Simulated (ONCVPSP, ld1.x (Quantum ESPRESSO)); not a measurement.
Potentials for polonium (Po) compared

Generated with ld1.x 7.5 (TM, RRKJ, ultrasoft, PAW), atompaw 4.2 or ONCVPSP 4.0.1. The cutoff is in Ry: for ld1.x and atompaw files where the sum of valence levels is converged to 10 mRy in a Bessel basis, for ONCV files where the hardest occupied wave has 1 mHa per electron of residual kinetic energy. The error is the largest all-electron minus pseudo excitation energy over each file’s own test configurations (ionisations up to +4, promotions, holes and added fractions of an electron), all of which were solved. The labels leave out finer settings (local radius, basis sizes, second energies), which also bear on the numbers. Spin-polarised tests are not counted. The rows are a selection from randomly drawn settings: files with unsolved tests, undetermined cutoffs or missed reference levels are left out.

A true bound ghost makes a file unfit for plane-wave use even where its test errors are small: the radial tests pick states by their node count and pass the ghost by.

| potential | cutoff (Ry) | largest error (meV) | bound ghosts |
| --- | --- | --- | --- |
| TM semilocal, PBEsol, scalar-relativistic, rc 1.35/1.85/1.55 (spd), local d, core correction yes, reference 6s2 6p3 | 120 | -297 | none |
| ONCV, PBEsol, scalar-relativistic, rc 1.90/2.05 (sp), local smoothed, core correction yes, reference 6s2 6p4, qcut 3.3/4, projectors 2/2 | 41 | -427 | none |
| ONCV, PBE, scalar-relativistic, rc 1.75/2.10/1.70/2.00 (spdf), local smoothed, core correction yes, reference 5d10 6s1.5 6p4.5, qcut 4.1/3.2/7.7/5.4, projectors 1/1/1/2 | 92 | -13 | s |

Fill in the row for Po: ONCV, PBEsol, scalar-relativistic, rc 1.80/2.35/2.45 (spd), local smoothed, core correction no, reference 6s1.75 6p4.25, qcut 2.9/2.9/4.1, projectors 2/2/1.

cutoff 82 Ry, largest error -44 meV, bound ghosts: s.

Fill in the row for Po: ONCV, PBEsol, scalar-relativistic, rc 1.90/2.45/1.50/0.40 (spdf), local smoothed, core correction yes, reference 4f14 5d10 6s2 6p4, qcut 3.1/3.1/10.5/27.9, projectors 2/2/1/2.

cutoff 3463 Ry, largest error -53 meV, bound ghosts: s, p, d.

Fill in the row for Po: TM, PBE, scalar-relativistic, rc 2.04/1.75/1.20 (spd), local s, core correction no, reference 5d10 6s2 6p4.

cutoff 100 Ry, largest error -134 meV, bound ghosts: none.

Timing: 6 timed runs behind this needed 3 to 7 s of wall time each (median 5 s), on one thread (processor not recorded).
